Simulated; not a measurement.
The numbers below are computed, except where a source is named.
Task: Species: Cf36+. Configuration: [Kr] 4d10 4f14 5s2. Level of theory: non-relativistic Kohn-Sham, LDA (Slater exchange, Perdew-Wang correlation), spin-unpolarised, spherical densities, point nucleus; relativity is left out, which matters for an element this heavy (a radial shooting solver on a logarithmic mesh with Libxc functionals). Some entries of the table are withheld. Estimate them.

orbital  occ.  eigenvalue (hartree)  <r> (bohr)
1s          2             -4250.250         (1)
2s          2             -781.6585     0.06439
2p          6             -759.5016     0.05424
3s          2             -231.4785      0.1593
3p          6             -220.4716      0.1507
3d         10                   (2)      0.1302
4s          2             -89.09415      0.3321
4p          6             -83.87166      0.3296
4d         10             -74.11272      0.3216
4f         14             -60.56418      0.3001
5s          2             -46.11264      0.6069

Result: 
(1) 1s <r> (bohr): 0.01543
(2) 3d eigenvalue (hartree): -199.8896

Time and hardware: the calculation behind this needed 0.1 s on one thread (processor not recorded).
